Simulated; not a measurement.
One reagent, a row of partners

Four-centre ligand exchange: H₂ meets different compounds of B. Each row is one chosen step, not always the lowest open to these reactants.

Gas-phase electronic energies, without zero-point energy, by CCSD(T) at an estimated basis limit (MP2 extrapolated from triple and quadruple zeta, plus CCSD(T) − MP2 in triple zeta); the program, def2-TZVPP and QZVPP, frozen cores, on PBE0-D4/def2-TZVP structures. Extrapolation: Hartree–Fock as exp(−7.88 √X), correlation as X^−2.97. All energies, in eV, count from the separated reactants, without counterpoise correction; the start and end structures are the complexes reached by relaxing down from the saddle, and deeper ones may exist. Brackets give SMILES, or, where every atom is bracketed, only which atoms are joined. Steps whose reference was doubtful or whose search ended elsewhere are left out.

| reactants | products | broken | formed | start structure | saddle | end structure | saddle by PBE0-D4/TZ |
| --- | --- | --- | --- | --- | --- | --- | --- |
| BNH₄ ([BH2][NH2]) + H₂ | BH₃ + NH₃, still joined by a dative B–N bond | B–N, H–H | B–H, H–N | -0.014 | 1.732 | -0.007 | 1.459 |
| CH₄BF₂N ([CH3][NH][B]([F])[F]) + H₂ | BHF₂ ([F][BH][F]) + CH₅N ([CH3][NH2]), still joined by a dative B–N bond | B–N, H–H | B–H, H–N | -0.027 | ? | -0.003 | 1.745 |
| BNH₂F₂ ([NH2][B]([F])[F]) + H₂ | BHF₂ ([F][BH][F]) + NH₃, still joined by a dative B–N bond | B–N, H–H | B–H, H–N | -0.022 | 2.020 | 0.132 | 1.764 |
| C₂H₈BN ([CH3][B]([CH3])[NH2]) + H₂ | C₂H₇B ([CH3][BH][CH3]) + NH₃, still joined by a dative B–N bond | B–N, H–H | B–H, H–N | -0.025 | 1.859 | 0.269 | 1.627 |
| BH₃O₃ ([OH][B]([OH])[OH]) + H₂ | BH₃O₂ ([OH][BH][OH]) + H₂O | B–O, H–H | B–H, H–O | -0.045 | 2.452 | 0.837 | 2.206 |

**Question.** Fit a straight line of the saddle against the PBE0-D4 saddle to the 4 complete rows, and use it to predict the missing value.

**Answer.** Means: x̄ = 1.764, ȳ = 2.016. Σ(x − x̄)(y − ȳ) = 0.3008 and Σ(x − x̄)² = 0.3072, so the slope is 0.979 (correlation 1.00). For x = 1.745: y = 2.016 + 0.979 × (1.745 − (1.764)) = 1.997 eV. The calculation gives 1.982 eV, so the line misses by 0.015 eV.

Above its own start structure that saddle lies 2.010 eV.

**Question.** How do the PBE0-D4 saddles lie against the coupled-cluster estimate?

**Answer.** All lower, by 0.232 to 0.273 eV.

The T1 diagnostic stays at or below 0.013.

For scale, one of the runs: CCSD(T)/def2-TZVPP, 264 basis functions, launched by `dft run in.yaml --threads 4 --pin off --events-out ev --progress --plain --max-ram 9574MiB`. The run took 2.8 min on 4 CPU threads of an Intel Xeon (shared host), with 6.8 GiB of host memory at its peak.
